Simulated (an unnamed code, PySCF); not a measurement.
C2H10FNSi2, SMILES CC[SiH2][Si@@H](N)F.

Geometry optimised at PBE0-D3(BJ)/def2-SVP. The structure was generated by enumeration; whether it is a known compound was not checked. One conformer was computed; it need not be the lowest.

Vertical ionisation energy (IE) and electron affinity (EA) in eV. Rows of orbital energies are one-electron estimates. Where ΔSCF, EOM or ADC give a negative EA the extra electron is unbound and the value depends on the basis.

```
level                                                                        IE          EA
-------------------------------------------------------------------  ----------  ----------
−ε(HOMO), −ε(LUMO), ωB97X/def2-TZVP (PySCF)                          (withheld)  (withheld)
−ε(HOMO), −ε(LUMO), PBE/def2-TZVP (PySCF)                                  6.51        0.80
ΔSCF, PBE0/def2-SVPD (unnamed code), final states of multiplicity 2 and 2        9.69       -1.33
ΔSCF, PBE/def2-SVPD (unnamed code), final states of multiplicity 2 and 2         9.25       -1.12
```

Question: Complete the blanks. (Estimate from the structure and the level; the computed values follow.)

Answer: 
- −ε(HOMO), −ε(LUMO), ωB97X/def2-TZVP (PySCF), IE: 10.11
- −ε(HOMO), −ε(LUMO), ωB97X/def2-TZVP (PySCF), EA: -2.01

Question: What vertical singlet–triplet gap does ΔSCF give with PBE0/def2-SVPD (unnamed code) and with PBE/def2-SVPD (unnamed code)? (An estimate is asked for; the answer gives what the named calculation found.)

Answer: 5.82 and 5.47 eV (triplet above singlet where positive).
